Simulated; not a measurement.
Relaxation of CH$_{9}$BOSSi$_{2}$ (15 atoms, charge 0, multiplicity 1), to a largest force component of 0.02 eV/Å in at most 40 steps.

All numbers below come from RKS PBE-D4/STO-3G.

```xyz
15
Properties=species:S:1:pos:R:3:forces:R:3
C 0.456 0.011 2.095 -0.80 1.72 -0.36
B 1.195 -0.560 0.851 0.24 -0.28 -0.17
Si 0.264 -0.849 -0.855 2.29 0.37 0.38
S -1.277 -2.184 -0.555 -1.63 -1.61 0.34
Si -0.464 1.088 -1.643 -0.87 0.82 0.21
O -1.615 1.756 -0.528 1.06 -3.76 2.06
H 0.060 1.068 1.823 0.34 -1.48 0.35
H 1.123 0.151 2.952 -0.03 -0.12 0.53
H -0.445 -0.584 2.381 0.28 0.22 -0.02
H 2.340 -0.846 0.988 -0.09 0.05 -0.18
H 1.232 -1.431 -1.784 -0.08 0.10 -0.23
H -0.483 -3.208 -0.067 -0.13 0.40 -0.16
H 0.607 2.060 -1.790 0.36 0.04 -0.33
H -1.131 0.888 -2.914 0.05 0.07 -0.57
H -1.884 2.590 -0.922 -0.98 3.45 -1.82
```

Q: Where does it end, and by what steps?

A: The forces met the threshold. Limits of this set-up: minimal basis. After 27 steps the energy has fallen by 0.669 eV; H15 moved furthest, 2.07 Å.

```
step  energy less start (eV)  largest force component (eV/Å)  accepted
   0                  0.0000                           3.760       yes
   1                 -0.3486                           0.787       yes
   2                 -0.3868                           0.349       yes
   3                 -0.3640                           0.604        no
   4                 -0.4113                           0.107       yes
   5                 -0.4157                           0.083       yes
   6                 -0.4209                           0.083       yes
   7                 -0.4343                           0.345       yes
   8                 -0.4509                           0.425       yes
   9                 -0.4866                           0.554       yes
  10                 -0.5088                           0.644       yes
  11                 -0.5361                           0.610       yes
  12                 -0.4763                           2.548        no
  13                 -0.5704                           0.291       yes
  14                 -0.5875                           0.373       yes
  15                 -0.5920                           1.297       yes
  16                 -0.6226                           0.566       yes
  17                 -0.6346                           0.285       yes
  18                 -0.6425                           0.472       yes
  19                 -0.6496                           0.369       yes
  20                 -0.6516                           0.482       yes
  21                 -0.6612                           0.158       yes
  22                 -0.6665                           0.066       yes
  23                 -0.6677                           0.081       yes
  24                 -0.6686                           0.046       yes
  25                 -0.6689                           0.021       yes
  26                 -0.6689                           0.029       yes
  27                 -0.6690                           0.012       yes
```

```xyz
15
Properties=species:S:1:pos:R:3
C 0.036 0.123 1.827
B 1.120 -0.467 0.908
Si 0.481 -1.007 -0.860
S -1.035 -2.532 -0.884
Si -0.590 0.925 -1.467
O -0.828 1.957 -0.044
H -0.354 1.025 1.182
H 0.347 0.482 2.822
H -0.875 -0.498 1.929
H 2.271 -0.315 1.129
H 1.509 -1.304 -1.860
H -0.279 -3.419 -0.165
H 0.123 1.716 -2.471
H -1.948 0.690 -1.946
H 0.001 2.573 -0.072
```

Run time: 78 s on 1 thread of Intel(R) Xeon(R) Platinum 8488C (Sapphire Rapids), with other jobs on the host, peak memory 0.19 GiB.
